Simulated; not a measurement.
Two isomers of C3H8Cl3NTi: A = `CC(C)[NH][Ti]([Cl])([Cl])[Cl]`, B = `CC[N](C)[Ti]([Cl])([Cl])[Cl]`.

Gas-phase electronic energies from the program, PBE0-D4/def2-TZVP geometries. CCSD(T)/CBS adds triple-zeta CCSD(T) − MP2 to the extrapolated MP2 energy (def2 sets, frozen cores). Functionals use def2-TZVPP. B3LYP here is the variant with VWN-RPA as its local correlation; programs differ in this. For Ti outer-core shells are correlated without core-valence functions, which leaves a few kJ/mol of doubt a bond. Scalar relativity is left out up to krypton. Each species was taken in one conformer, which may not be the lowest.

(1) Which is lower in electronic energy at CCSD(T)/CBS, and by how much? (Estimate.)

(2) Give E(B) − E(A) in kJ/mol with HF/def2-TZVPP, r2SCAN-D4, CCSD(T)/def2-SVP, B2PLYP, CCSD/def2-TZVPP, B3LYP-D4, PBE-D4. (Estimate.)

(3) Does the order hold for the free energy at 298.15 K (harmonic terms from PBE0-D4)? (Estimate.)

Largest T1 diagnostic: 0.023.

Results:

(1) The program gave: A, by 24.5 kJ/mol.

(2) Computed: HF/def2-TZVPP 31.0, r2SCAN-D4 24.7, CCSD(T)/def2-SVP 18.7, B2PLYP 22.3, CCSD/def2-TZVPP 25.8, B3LYP-D4 22.9, PBE-D4 22.4. None reverses the order clearly.

(3) The calculation gave: Yes: G(B) − G(A) = +25.5 kJ/mol, for one conformer each. Modes under 60 cm⁻¹, often nearly free rotors, make the harmonic entropy too high.

At CCSD(T), def2-SVP lies −5.8 kJ/mol from the extrapolated value and def2-TZVPP −1.1 kJ/mol. In def2-TZVPP, CCSD(T) changes the Hartree–Fock value by −7.6 kJ/mol (the triples alone add −2.4 kJ/mol) and MP2 changes it by −11.5 kJ/mol.

Wall times of runs on species here (16 atoms): PBE-D4/def2-TZVPP single point (2 runs), 2.8 to 10 s each; PBE0-D4/def2-TZVPP single point (2 runs), 3.7 to 12 s each; CCSD(T)/def2-TZVPP single point (2 runs), 27 to 39 s each; PBE0-D4/def2-TZVP vibrational analysis (2 runs), 2.9 to 4.6 min each. They ran on one NVIDIA H100 GPU, with 4 to 5 threads of AMD EPYC 7R13. The hosts and some GPUs were shared, and the program was a development build.
